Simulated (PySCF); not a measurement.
## Two-component Hartree-Fock for Po⁷⁹⁺ (polonium, charge +79)

Start: [He] 2s2 2p1; 2p3/2 filled at m_j = +3/2. Calculated with PySCF 2.14 in an even-tempered Gaussian basis (16 s from 73 bohr⁻², ratio 2.4; 13 p from 94 bohr⁻², ratio 2.4; 5 d from 300 bohr⁻², ratio 2.6; 4 f from 450 bohr⁻², ratio 2.6): generalised Hartree-Fock with the X2C-1e Hamiltonian and a Gaussian nucleus; one run each with spin-orbit coupling (SO) screened by Boettger's factors, then bare. This is a chosen level, not necessarily the ground level.

```json
{"spinor shell": "1s1/2", "electrons": "2", "ε, screened SO (eV)": "-103714.1", "ε, bare SO (eV)": "-103714.6", "weight of nominal j (bare SO)": "1.000", "rms radius, bare SO (bohr)": "0.0174"}
{"spinor shell": "2s1/2", "electrons": "2", "ε, screened SO (eV)": "-25665.1", "ε, bare SO (eV)": "-25665.3", "weight of nominal j (bare SO)": "1.000", "rms radius, bare SO (bohr)": "0.0681"}
{"spinor shell": "2p3/2", "electrons": "1", "ε, screened SO (eV)": "-22732.7", "ε, bare SO (eV)": "-22716.5", "weight of nominal j (bare SO)": "1.000", "rms radius, bare SO (bohr)": "0.0646"}
```

| quantity | screened SO | bare SO |
| --- | --- | --- |
| E (hartree) | -10574.05817 | -10573.46495 |
| M_J | 3/2 | 3/2 |
| ⟨J²⟩ | 3.750 | 3.750 |
| ⟨L²⟩ | 2.000 | 2.000 |
| ⟨S²⟩ | 0.750 | 0.750 |

Each row is a mean over spinors that exchange with the open shell spreads.

Breit and QED terms are absent; they matter most for the inner s and p1/2 levels.

Densities and radii are taken from the X2C orbitals without a picture-change correction, which distorts them close to the nucleus.
